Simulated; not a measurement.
All-electron atom: Sr2+ in [Kr]. Calculated with a radial shooting solver on a logarithmic mesh with Libxc functionals: scalar-relativistic Kohn-Sham, PBE, spin-unpolarised, spherical densities, point nucleus.

Normalised radial functions P(r) = r R(r), r in bohr:

r             2p       4p
0.003615  0.0219   0.0031
0.004141  0.0281   0.0040
0.004783  0.0365   0.0052
0.005524  0.0473   0.0067
0.006379  0.0613   0.0087
0.007367  0.0793   0.0112
0.008508  0.1025   0.0145
0.009826  0.1320   0.0187
0.01135   0.1695   0.0239
0.01311   0.2169   0.0306
0.01514   0.2763   0.0389
0.01748   0.3501   0.0493
0.02019   0.4409   0.0620
0.02331   0.5513   0.0773
0.02692   0.6836   0.0955
0.03109   0.8397   0.1168
0.03591   1.0199   0.1410
0.04114   1.2113   0.1662
0.04751   1.4328   0.1943
0.05487   1.6669   0.2225
0.06337   1.9026   0.2482
0.07319   2.1250   0.2683
0.08452   2.3152   0.2786
0.09761   2.4520   0.2743
0.1127    2.5143   0.2505
0.1302    2.4851   0.2031
0.1504    2.3557   0.1300
0.1736    2.1296   0.0325
0.2005    1.8243  -0.0835
0.2316    1.4704  -0.2068
0.2675    1.1064  -0.3212
0.3089    0.7702  -0.4071
0.3567    0.4909  -0.4447
0.4087    0.2927  -0.4219
0.472     0.1517  -0.3290
0.5451    0.0692  -0.1689
0.6296    0.0273   0.0429
0.7271    0.0092   0.2810
0.8397    0.0025   0.5140
0.9697    0.0006   0.7108
1.12      0.0001   0.8453
1.293     0.0000   0.9006
1.494     0.0000   0.8739
1.725     0.0000   0.7777
1.992     0.0000   0.6357
2.301     0.0000   0.4766
2.657     0.0000   0.3267
3.069     0.0000   0.2032
3.544     0.0000   0.1132
4.06      0.0000   0.0579
4.689     0.0000   0.0247
5.416     0.0000   0.0089
6.254     0.0000   0.0027
7.223     0.0000   0.0006
8.342     0.0000   0.0001
9.634     0.0000   0.0000
11.13     0.0000   0.0000

2p: eigenvalue -1931.6 eV, 0 radial nodes, <r> = 0.150 bohr, 90 % of the charge inside 0.245 bohr. 4p: eigenvalue -36.517 eV, 2 radial nodes at r = 0.181, 0.613 bohr, <r> = 1.55 bohr, 90 % of the charge inside 2.31 bohr.

Time and hardware: the calculation behind this took 0.09 s (wall time) on one thread (processor not recorded).
